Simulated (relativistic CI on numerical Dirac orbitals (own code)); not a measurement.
## Db⁷⁹⁺: sensitivity of the levels to the model

Base calculation: Dirac-Coulomb-Breit CI, separate exchange-only KLI orbitals for each configuration, QED by a radiative potential, unscaled Slater integrals.

Configurations in the expansion (outside the closed core [Ne]): 3s2 3p6 3d8, 3s2 3p5 3d9, 3s2 3p4 3d10, 3s 3p6 3d9, 3p6 3d10, 3s 3p5 3d10, 3s2 3p6 3d7 4s, 3s2 3p6 3d7 4p, 3s2 3p4 3d9 4s, 3s2 3p6 3d7 4d, 3s2 3p5 3d8 4s, 3s2 3p6 3d7 4f, 3s2 3p4 3d9 4p, 3s2 3p6 3d6 4s2, 3s2 3p5 3d8 4p, 3s2 3p4 3d9 4d, 3s2 3p6 3d6 4s 4p, 3s 3p5 3d9 4s, 3s2 3p5 3d8 4d, 3s2 3p6 3d6 4s 4d, 3s2 3p6 3d7 5s, 3s2 3p6 3d6 4p2, 3s 3p5 3d9 4p, 3s2 3p5 3d8 4f, 3s2 3p5 3d7 4s2, 3s 3p6 3d8 4s, 3s2 3p6 3d7 5p, 3s2 3p6 3d6 4p 4d, 3s 3p5 3d9 4d, 3s2 3p6 3d7 5d, 3s2 3p5 3d7 4s 4p, 3s2 3p6 3d7 5f, 3s2 3p6 3d7 5g, 3p6 3d9 4s, 3s 3p6 3d8 4p, 3s2 3p4 3d8 4s2. Levels of other configurations are missing.

Variants: (1) QED terms removed. Shifts of the energy above 3s2 3p6 3d8 3F_4, in eV, for the lowest level and the first level of each name with at least 55 % of one term (blank where a level changes its place among those of its configuration and J or its character, or is not in the variant):

| Level | Base | Δ(1) |
| --- | --- | --- |
| 3s2 3p6 3d8 3F_4 | 0.00 | 0.00 |
| 3s2 3p6 3d8 1S_0 | 49.58 | +0.01 |
| 3s2 3p6 3d8 3F_3 | 352.76 | -0.75 |
| 3s2 3p6 3d8 1G_4 | 373.94 | -0.74 |
| 3s2 3p6 3d8 3P_1 | 378.08 | -0.74 |
| 3s2 3p6 3d8 3F_2 | 716.80 | -1.49 |
| 3s2 3p6 3d8 3P_0 | 756.53 | -1.48 |
| 3s2 3p5 3d9 3F°_4 | 939.31 | +3.54 |
| 3s2 3p5 3d9 3D°_3 | 980.64 | +3.55 |
| 3s2 3p5 3d9 1P°_1 | 998.71 | +3.56 |
| 3s2 3p5 3d9 3P°_0 | 1329.18 | +2.81 |
| 3s2 3p4 3d10 3P_2 | 1928.92 | +6.86 |
| 3s2 3p4 3d10 1S_0 | 1962.42 | +6.85 |
| 3s2 3p5 3d9 3F°_2 | 3204.00 | +3.16 |

At this charge energies of transitions that change n are usually good to better than 1 %, and those within a shell (Δn = 0) to a few per cent.

Ionisation energy from the two ground configurations alone: base 10817.5 eV. The NIST ASD value (theoretical) is 10820 eV.

LS names give the leading component of a level, which can be under half, so a name can repeat, a term be missing and a line seem to break the LS rules.

Of two timed runs behind this, the shorter took 5.8 s of wall time and the longer 8.4 s, on one thread (processor not recorded).
